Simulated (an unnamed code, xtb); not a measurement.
# C7H7F: 4 structures ranked

4 gas-phase structures of C7H7F, from a drawn sample of its isomers (lower ones may exist). Each was relaxed with GFN2-xTB:

A. `C=C1C=CCC(F)=C1`, a singlet
B. `C=C1C=CC=C1CF`, a singlet
C. `C=CC1=C(F)CC=C1`, a singlet
D. `Cc1ccc(F)cc1`, a singlet

Q: Estimate their order in r2SCAN-D4/def2-SVP//GFN2-xTB energy at these geometries, lowest first.

A: Calculated order at r2SCAN-D4/def2-SVP//GFN2-xTB: D (0.0), A (29.8), C (40.8), B (42.0) kcal/mol.

Energies above the lowest of each column, in kcal/mol; the last columns are at r2SCAN-D4/def2-SVP geometries and were run for some of them only (a dash: not run or not comparable):

| structure | GFN2-xTB | HF/STO-3G | r2SCAN-D4/def2-SVP//GFN2-xTB | r2SCAN-D4/def2-SVP | CCSD(T)/def2-SVP + ΔMP2/def2-TZVPP |
| --- | --- | --- | --- | --- | --- |
| D | 0.0 | 0.0 | 0.0 | 0.0 | 0.0 |
| A | 29.0 | 39.2 | 29.8 | 29.7 | 26.2 |
| C | 35.9 | 47.1 | 40.8 | 40.5 | 36.5 |
| B | 37.9 | 52.5 | 42.0 | – | – |

Every level run on D puts it lowest or level with the lowest. Flexible structures stand in one conformer each, not always the lowest. Frequencies (GFN2-xTB) were run for A, C, D alone. ΔMP2 is the change of the MP2 energy from the smaller to the larger basis.

Over these structures GFN2-xTB departs from r2SCAN-D4/def2-SVP//GFN2-xTB by 2.1 kcal/mol on average once a common shift is removed. The r2SCAN-D4/def2-SVP//GFN2-xTB energy: about 2 s on a shared host (unnamed code, xtb 6.7.1).

Hardware used for the timed runs behind this: 4 threads of Arm Neoverse V1. The machines were shared, and the unnamed code was a development build.
